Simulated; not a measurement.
All-electron atom: Pt I in [Xe] 4f14 5d9 6s1. All-electron calculation, Dirac Kohn-Sham, PBE, spin-unpolarised, spherical densities, finite nucleus; open shells are shared between the two j in proportion to 2j + 1; Fermi nuclear charge, rms radius 5.427 fm. Program: a radial shooting solver on a logarithmic mesh with Libxc functionals.

Unscreened Slater integrals over Kohn-Sham orbitals (hartree). Large and small components are both included.

integral            value
F0(5d5/2,5d5/2)   0.52702
F2(5d5/2,5d5/2)   0.26351
F4(5d5/2,5d5/2)   0.17136
F0(5d5/2,6s1/2)   0.36694
G2(5d5/2,6s1/2)  0.096852
F0(5d5/2,5d3/2)   0.54029
F2(5d5/2,5d3/2)   0.27076
G2(5d5/2,5d3/2)   0.27035
G4(5d5/2,5d3/2)   0.17615
F0(5d5/2,5p3/2)   0.62275
F2(5d5/2,5p3/2)   0.29603
G1(5d5/2,5p3/2)   0.35208
G3(5d5/2,5p3/2)   0.21607
F0(6s1/2,6s1/2)   0.30858
F0(6s1/2,5d3/2)   0.37096
G2(6s1/2,5d3/2)  0.088486
F0(6s1/2,5p3/2)   0.39097
G1(6s1/2,5p3/2)  0.027405
F0(5d3/2,5d3/2)   0.55451
F2(5d3/2,5d3/2)   0.27920
F0(5d3/2,5p3/2)   0.64419
F2(5d3/2,5p3/2)   0.31340
G1(5d3/2,5p3/2)   0.38055
G3(5d3/2,5p3/2)   0.23372
F0(5p3/2,5p3/2)   0.79267
F2(5p3/2,5p3/2)   0.42603

Timing: the run behind this took 0.14 s (wall time) on one thread (processor not recorded).
